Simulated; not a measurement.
Program: an electronic-structure code.

input.yaml

```yaml
crystal:
  lattice:
    - [5.48, 0.0, 0.0]
    - [2.74, 4.745819, 0.0]
    - [0.0, 0.0, 17.32646]
  atoms:
    - { symbol: Os, position: [0.0, 0.0, 0.0577152] }
    - { symbol: Os, position: [0.5, 0.0, 0.0577152] }
    - { symbol: Os, position: [0.0, 0.5, 0.0577152] }
    - { symbol: Os, position: [0.5, 0.5, 0.0577152] }
    - { symbol: Os, position: [-0.16655013, 0.33312199, 0.17880715] }
    - { symbol: Os, position: [0.33194238, 0.33614103, 0.18158747] }
    - { symbol: Os, position: [-0.16577648, 0.83373599, 0.17882872] }
    - { symbol: Os, position: [0.33207293, 0.83371737, 0.1788306] }
    - { symbol: Os, position: [0.00035852, -0.00068661, 0.29922955] }
    - { symbol: Os, position: [0.49963697, 0.00072265, 0.29906369] }
    - { symbol: Os, position: [-0.01176916, 0.50198106, 0.30087898] }
    - { symbol: Os, position: [0.5097866, 0.5020134, 0.30085712] }
    - { symbol: F, position: [0.7246097, 0.55036207, 0.4046051] }
basis:
  ecutwfc: 420.0
kpoints:
  mp_grid: { grid: [4, 4, 1] }
hamiltonian:
  xc: pbe
scf:
  occupations: { method: gaussian, width: 0.1 }
  lower_state_search: "off"
  max_iter: 78
neb:
  images: 3
  f_tol: 0.05
  initial_path: idpp
  max_iterations: 8
  constraints: [{ sites: [0, 1, 2, 3] }]
  final_atoms:
    - { symbol: Os, position: [0.0, 0.0, 0.0577152] }
    - { symbol: Os, position: [0.5, 0.0, 0.0577152] }
    - { symbol: Os, position: [0.0, 0.5, 0.0577152] }
    - { symbol: Os, position: [0.5, 0.5, 0.0577152] }
    - { symbol: Os, position: [-0.16805762, 0.33614103, 0.18158747] }
    - { symbol: Os, position: [0.33344987, 0.33312199, 0.17880715] }
    - { symbol: Os, position: [-0.16792707, 0.83371737, 0.1788306] }
    - { symbol: Os, position: [0.33422352, 0.83373599, 0.17882872] }
    - { symbol: Os, position: [-0.00036303, 0.00072265, 0.29906369] }
    - { symbol: Os, position: [0.50035852, -0.00068661, 0.29922955] }
    - { symbol: Os, position: [0.0097866, 0.5020134, 0.30085712] }
    - { symbol: Os, position: [0.48823084, 0.50198106, 0.30087898] }
    - { symbol: F, position: [1.2246097, 0.55036207, 0.4046051] }
  order_check: true
  spring: -5.0
```

Command:

```bash
$ dft run input.yaml --threads 4 --pin off --max-ram 10240MiB --backend cpu --events-out ev --progress --plain --runs-dir out
```

**Question.** What happens when this is run?

**Answer.** The input was rejected before any iteration.

```
Error: invalid value for `neb.spring`: must be finite and > 0; got -5 eV/Å²
```

The PBE path search behind this (13 atoms in its input) lasted 0.03 s of wall time on 4 threads of AMD EPYC 9R14 (Zen 4). The host was shared with other jobs. The program was a development build.
